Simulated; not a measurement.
Reactions of `C[CH2][AlH][Br]`.

Isolated molecules relaxed with PBE0-D4/def2-TZVP; ΔE leaves out vibrations. CCSD(T)/CBS is the MP2 limit (def2-TZVPP, def2-QZVPP) plus CCSD(T) − MP2 in def2-TZVPP, frozen cores. This one scheme is used for every species. DFT in def2-TZVPP. For Br, Ge outer-core shells are correlated without core-valence functions, which leaves a few kJ/mol of doubt a bond. Scalar relativity is left out up to krypton. One conformer a species, not always the lowest.

```
                                                                       reaction  CCSD(T)/CBS(def2) (kJ/mol)
                  `C[CH2][AlH][Br]` + `CC#CCCC` → `CC#CCCCC` + `[CH3][AlH][Br]`                         -17
`C[CH2][AlH][Br]` + `N[CH2][GeH2][OH]` → `C[CH2][AlH][CH2]N` + `[OH][GeH2][Br]`                          91
        `C[CH2][AlH][Br]` + `CN[SiH](O)O` → `CN(C)[SiH](O)O` + `[CH3][AlH][Br]`                          13
                             `C[CH2][AlH][Br]` + `CBO` → `CBOCC` + `[AlH2][Br]`                          71
                            `C[CH2][AlH][Br]` + NH₃ → `[NH2][AlH][Br]` + ethane                           ?
```

(1) Fill in the missing values. (Estimate.)

Largest T1 diagnostic: 0.012, for `CBO`.

Answers

(1) The program gave: `C[CH2][AlH][Br]` + NH₃ → `[NH2][AlH][Br]` + ethane: -107.0 kJ/mol.

Wall-clock times of runs on species here: PBE0-D4/def2-TZVP vibrational analysis (12 runs), 7.5 s to 5 min each. They ran on 2 to 4 threads of various AMD EPYC and Arm Neoverse processors (where recorded), plus one NVIDIA H100 GPU for one of the runs. Some shared hosts and GPUs; development build.
